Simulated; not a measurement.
Values are calculated unless marked as measured or tabulated.
Ce III, 56 electrons, occupied as [Xe] 4f1 6s1 (not the ground configuration). Level of theory: scalar-relativistic Kohn-Sham, PBEsol, spin-polarised, spherical densities, finite nucleus; open shells are filled with parallel spins first (spin-orbit coupling, left out, can overturn this in heavy ions); Fermi nuclear charge, rms radius 4.8771 fm (a radial shooting solver on a logarithmic mesh with Libxc functionals).

Unscreened Slater integrals over Kohn-Sham orbitals (hartree). They are taken over the spin-up orbitals.

F0(6s,6s): 0.25091
F0(6s,4f): 0.32196
G3(6s,4f): 0.016679
F0(6s,5p): 0.30558
G1(6s,5p): 0.027252
F0(6s,5s): 0.31114
G0(6s,5s): 0.015751
F0(4f,4f): 0.86988
F2(4f,4f): 0.40489
F4(4f,4f): 0.25228
F6(4f,4f): 0.18099
F0(4f,5p): 0.60767
F2(4f,5p): 0.22984
G2(4f,5p): 0.13464
G4(4f,5p): 0.10180
F0(4f,5s): 0.67295
G3(4f,5s): 0.14872
F0(5p,5p): 0.52019
F2(5p,5p): 0.28111
F0(5p,5s): 0.55380
G1(5p,5s): 0.37178
F0(5s,5s): 0.59706

Derived for the open shells (J is the average intra-shell exchange parameter used in DFT+U). 4f: F4/F2 = 0.623, F6/F2 = 0.447, J = (286 F2 + 195 F4 + 250 F6)/6435 = 0.03267 hartree.

Time and hardware: the calculation behind this took 0.25 s of wall time on one thread (processor not recorded).
